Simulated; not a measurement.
`[BH2][SnH]([CH3])[SiH3]` + `OCCO` → `BOCCO` + `[CH3][SnH2][SiH3]`  (cleavage of the B–Sn bond)

Gas-phase electronic energies from the program, PBE0-D4/def2-TZVP geometries. CCSD(T)/CBS adds triple-zeta CCSD(T) − MP2 to the extrapolated MP2 energy (def2 sets, frozen cores). This one scheme is used for every species. DFT in def2-TZVPP. def2 core potentials past Kr. For Sn outer-core shells are correlated without core-valence functions, which leaves a few kJ/mol of doubt a bond. Each species was taken in one conformer, which may not be the lowest.

`[BH2][SnH]([CH3])[SiH3]`:

Z-matrix (Å, degrees):
```
Sn
C 1 2.152
Si 1 2.577 2 107.6
B 1 2.236 2 113.8 3 -118.9
H 1 1.716 2 108.2 3 115.3
H 2 1.090 1 110.0 3 -176.4
H 2 1.090 1 110.0 3 -56.4
H 2 1.090 1 109.8 3 63.7
H 3 1.489 1 110.2 2 -61.8
H 3 1.488 1 111.5 2 178.0
H 3 1.488 1 110.3 2 57.5
H 4 1.195 1 120.8 2 29.1
H 4 1.194 1 121.0 2 -154.3
```

`OCCO`:

Cartesian coordinates in Å:
```
O 1.074 -0.890 -0.977
C 0.852 0.177 -0.091
C -0.617 0.517 0.003
O -1.373 -0.617 0.394
H 0.377 -1.534 -0.805
H 1.238 -0.058 0.915
H 1.414 1.039 -0.463
H -0.995 0.797 -0.983
H -0.776 1.363 0.684
H -1.196 -0.794 1.322
```

`BOCCO`:

```xyz
12

B    -0.517   -1.426   -1.571
O    -0.998   -0.513   -0.715
C    -0.346   -0.202    0.502
C     0.260    1.186    0.416
O     0.823    1.580    1.644
H     0.486   -2.035   -1.302
H    -1.128   -1.594   -2.585
H    -1.088   -0.228    1.304
H     0.430   -0.947    0.717
H    -0.524    1.910    0.182
H     0.994    1.218   -0.401
H     1.608    1.052    1.809
```

`[CH3][SnH2][SiH3]`:

```xyz
11

C    -0.893   -1.700    0.300
Sn   -0.757    0.441    0.342
Si    1.501    1.231   -0.581
H    -1.856   -2.016    0.699
H    -0.797   -2.058   -0.725
H    -0.097   -2.134    0.905
H    -2.036    1.100   -0.586
H    -0.955    0.981    1.956
H     1.673    0.769   -1.985
H     1.601    2.715   -0.558
H     2.614    0.671    0.233
```

Task: Is it downhill or uphill in electronic energy at CCSD(T)/CBS, and by how much? (An estimate is asked.)

Result: The calculation gave: Downhill: ΔE = -148.5 kJ/mol.

Task: What do these levels give: PBE0-D4, ωB97X-V, PBE0, HF/def2-TZVPP, MP2/def2-QZVPP, CCSD/CBS(def2)? (Estimate.)

Result: The calculation gave: PBE0-D4 -148.1, ωB97X-V -154.7, PBE0 -149.3, HF/def2-TZVPP -164.0, MP2/def2-QZVPP -149.8, CCSD/CBS(def2) -148.7 kJ/mol.

Largest T1 diagnostic among the species: 0.013.

In def2-TZVPP, CCSD(T) changes the Hartree–Fock value by +12.3 kJ/mol (the triples alone add +0.2 kJ/mol) and MP2 changes it by +12.8 kJ/mol.

Wall-clock times of runs on species here (10 to 13 atoms): PBE0-D4/def2-TZVPP single point (4 runs), 2.7 to 3.3 s each on 2 to 4 threads; wB97X-V/def2-TZVPP single point (4 runs), 7 to 8 s each on 2 to 4 threads; CCSD(T)/def2-QZVPP single point, 20 s on one NVIDIA H100 GPU, with 2 threads; PBE0-D4/def2-TZVP relaxation (4 runs), 16 to 48 s each on 2 to 4 threads; PBE0-D4/def2-TZVP vibrational analysis, 2 min on 4 threads; CCSD(T)/def2-TZVPP single point (4 runs), 11 s to 2.9 min each on 2 to 4 threads, plus one NVIDIA H100 GPU for one of the runs. They ran on various AMD EPYC, Arm Neoverse and Intel Xeon processors (where recorded). Some hosts and some GPUs were shared, and the program was a development build.
